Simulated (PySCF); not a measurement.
A survey of ³³S NMR shifts

[PySCF 2.14: shielding tensors at PBE0/pcSseg-1 (GIAO); geometry: GFN2-xTB; a single conformation; no solvent; one averaged value for each set of equivalent atoms; no relativistic terms]

Shieldings were converted by a linear fit to measured shifts: ³³S: δ = 158.28 − 0.937σ (rms 33.3 ppm, 20 shifts vs sulfate, solution or neat liquid). A few per cent of atoms miss by over 2 rms, more outside the fitted compound classes.

(1) Give the ³³S shifts of `CC#CC[SiH2][SiH2]SCC`, `O=S(=O)(O)C1=CCC1`.

(2) Order these by ³³S shift, lowest first.
A. CC#C[SiH2]C[SiH2]SCC
B. N#C[SiH2][Si@@H]1CS[Si@@H]1N
C. CCCc1ccc(C#N)s1
D. CC#CCC[SiH2]SC[SiH3]
E. C=CC(=C)S(=O)(=O)O
F. CC(=S)Cc1ccccn1

## Answers

(1) 
```tsv
compound	environment	δ (ppm)
CC#CC[SiH2][SiH2]SCC	sulfur bonded to C, Si	-470
O=S(=O)(O)C1=CCC1	sulfonyl sulfur	-35
```

(2) D (-503 ppm, sulfur bonded to C, Si), A (-450 ppm, sulfur bonded to C, Si), B (-358 ppm, sulfur bonded to C, Si, in a 4-membered ring), C (-65 ppm, aromatic ring sulfur), E (-24 ppm, sulfonyl sulfur), F (586 ppm, thione sulfur).

Time and hardware: 8 timed runs behind this (PBE0/pcSseg-1 NMR shielding; inputs of 14 to 23 atoms) took 22 s to 2.2 min of wall time each (median 82 s), on one thread of various Arm Neoverse and Intel Xeon processors (where recorded). Some hosts were shared with other jobs, which can slow a run.
